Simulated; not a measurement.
Results at the PBE0-D4/def2-TZVP geometry: HOMO energy (PBE0/def2-TZVPP) -8.01 eV; HOMO energy (PBE/def2-TZVPP) -6.74 eV; LUMO energy (B3LYP/def2-TZVPP) -1.25 eV.

Each molecule was computed in one conformer, which needn't be the lowest.

Question: Which molecule gave them?
A. `[NH2][Al]([OH])[Br]`
B. `C#[C][AlH][CH3]`
C. `C[O][Al]([CH3])[F]`
D. `[SiH3][N]([SiH3])[AlH][Cl]`

Answer: D. The others give `C[O][Al]([CH3])[F]`: -8.24, -6.70, -0.48; `[NH2][Al]([OH])[Br]`: -7.73, -6.29, -0.80; `C#[C][AlH][CH3]`: -7.81, -6.60, -1.68.

B3LYP here is the variant with VWN-RPA as its local correlation; programs differ in this.

Wall-clock times of runs on species here: PBE0-D4/def2-TZVP vibrational analysis (4 runs), 1.7 to 1.9 min each. They ran on 2 to 4 threads of AMD EPYC 7R13 or Arm Neoverse V2 (where recorded), plus one NVIDIA H100 GPU for one of the runs. Some shared hosts and GPUs; development build.
